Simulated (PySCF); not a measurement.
Several molecules and their computed UV-vis stick spectra, shuffled. Method used: PySCF 2.14.0, density-fitted response routines, TDDFT PBE0/def2-SVPD, vertical, gas phase, core orbitals frozen in the response. Geometries: GFN2-xTB; one conformer of each isolated species. Triplets are in the Tamm–Dancoff approximation.

A. `O[SiH2]O/C=C/F`
B. `C=CCC(=C)C(C)=S`
C. `C=C[C@H]1C=CSCC1`
D. `N#C[C@H](F)C(F)(F)C(F)(F)F`

Lowest singlet levels (six at most, fewer where fewer were computed) with oscillator strengths:

1. 5.91 eV (f 0.049); 6.41 eV (f 0.011); 6.73 eV (f 0.084); 6.85 eV (f 0.243); 7.30 eV (f 0.019); 7.34 eV (f 0.007); T1 4.11 eV
2. 5.05 eV (f 0.025); 5.36 eV (f 0.002); 5.67 eV (f 0.029); 5.70 eV (f 0.139); 6.28 eV (f 0.010); 6.31 eV (f 0.024); T1 3.81 eV
3. 2.01 eV (f 0.000); 4.12 eV (f 0.132); 4.33 eV (f 0.033); 5.24 eV (f 0.001); 5.69 eV (f 0.028); 5.78 eV (f 0.016); T1 1.59 eV
4. 7.22 eV (f 0.002); 7.95 eV (f 0.006); 8.25 eV (f 0.008); 8.32 eV (f 0.006); 8.65 eV (f 0.014); 9.13 eV (f 0.021); T1 6.15 eV

Question: Match each spectrum to its molecule.

Answer: 1 = A, 2 = C, 3 = B, 4 = D.
- A: S1 at 5.91 eV, HOMO→LUMO (90%); Löwdin shares by element: HOMO carbon 57%, oxygen 21% or more, fluorine 14%; LUMO oxygen 30%, silicon 27%, hydrogen 12% or more (atoms not listed hold the other 30%); HOMO -6.88 and LUMO -0.04 eV.
- B: S1 at 2.01 eV, HOMO→LUMO (99%); Löwdin shares by element: HOMO sulfur 74%, carbon 15% or more; LUMO carbon 55% or more, sulfur 30% (atoms not listed hold the other 15%); HOMO -6.23 and LUMO -2.61 eV.
- C: S1 at 5.05 eV, HOMO→LUMO (91%); Löwdin shares by element: HOMO sulfur 47%, carbon 42% or more; LUMO carbon 62% or more (atoms not listed hold the other 38%); HOMO -6.02 and LUMO 0.06 eV.
- D: S1 at 7.22 eV, HOMO→LUMO (85%); Löwdin shares by element: HOMO carbon 42% or more, nitrogen 34% (atoms not listed hold the other 25%); LUMO carbon 39% or more, nitrogen 27%, fluorine 12% or more (atoms not listed hold the other 21%); HOMO -10.61 and LUMO -1.32 eV.

Cost: 4 timed runs behind this (TDDFT PBE0/def2-SVPD; inputs of 11 to 18 atoms) took 29 to 59 s of wall time each, on one thread of various Arm Neoverse processors. The hosts were shared with other jobs.
